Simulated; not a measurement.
Born–Oppenheimer molecular dynamics of BClFH3O (7 atoms, charge 0, multiplicity 1). It starts at the highest image of a converged band. Of that band: The profile has 2 maxima (images 2, 6) with wells between them (image 3): this band takes more than one step, which may be the mechanism or a detour left from its start path. A structure lower than the first end lies on the path between it and the top, so the climb from that side starts below the end, which may itself be a saddle point or a shallow side well. Neighbouring images differ by up to 1.6 eV, so the band resolves the path poorly. A vibrational analysis at the climbing image gives one clearly imaginary mode, 1145i cm⁻¹: a first-order saddle point.

These are results of RKS PBE0-D4/def2-SVP, not measurements.

| Property | Result |
| --- | --- |
| ensemble | NVE (velocity Verlet) |
| time step | 0.5 fs |
| steps asked | 200 |
| starting velocities drawn for | 300 K |
| seed | 9702 |

First frame:

```xyz
7
Properties=species:S:1:pos:R:3
B -0.021 0.231 0.076
F 0.195 -0.007 1.677
Cl 1.370 -0.442 -0.811
O -1.303 -0.018 -0.287
H -1.386 -0.757 -0.898
H 0.151 1.540 0.316
H 0.221 1.070 1.251
```

(1) What does the run give?

(2) What happens to the structure?

(3) How do temperature and energy run in time?

Results:

(1) The run went to its last step.

- steps done: 200
- time covered: 100 fs
- mean temperature over the second half: 1266 K
- spread of the potential energy over the second half: 4.8 meV per atom
- mean potential energy of the second half above the start: -89.2 meV per atom

The conserved energy stayed within 0.15 meV per atom of its start (net change 0.021 meV per atom), so the integration is sound. The kinetic energy rose, since the run started high on the potential surface and went downhill. It ends in pieces (BClH2O + FH), so much of that is their flight and rotation, not heat. A run of 0.1 ps of so small a system gives no equilibrium averages. The orbitals stay closed-shell, which can raise the energy where a bond breaks towards radicals; this wasn't checked here.

(2) Between its relaxed ends the band would form B1–H6, F2–H7 and break B1–F2, H6–H7. These pairs go: B1–H6 1.34 → 1.26 Å, F2–H7 1.16 → 0.91 Å, B1–F2 1.63 → 4.37 Å, H6–H7 1.05 → 5.95 Å. In the last frame they stand as after the step (other bonds may differ from the relaxed reactants and products). It ends as BClH2O + FH. Pairs count as bonded within 1.25 times the sum of covalent radii (0.12 Å more for H–H). This is one draw of velocities; another would differ in detail.

(3) 
```csv
time (fs),T (K),potential energy less start (eV),conserved less start (meV/atom)
0,300,0.000,0.00
8,141,0.103,0.04
16,521,-0.143,-0.02
24,1011,-0.460,-0.03
32,1231,-0.601,0.04
40,1313,-0.655,0.03
48,1319,-0.659,-0.02
56,1281,-0.634,0.01
64,1171,-0.562,0.07
72,1323,-0.661,-0.02
80,1329,-0.665,-0.02
88,1206,-0.585,0.07
96,1262,-0.622,0.05
```

Run time: 7.8 min on 1 thread of Arm Neoverse V1 (shared host), peak memory 0.16 GiB.
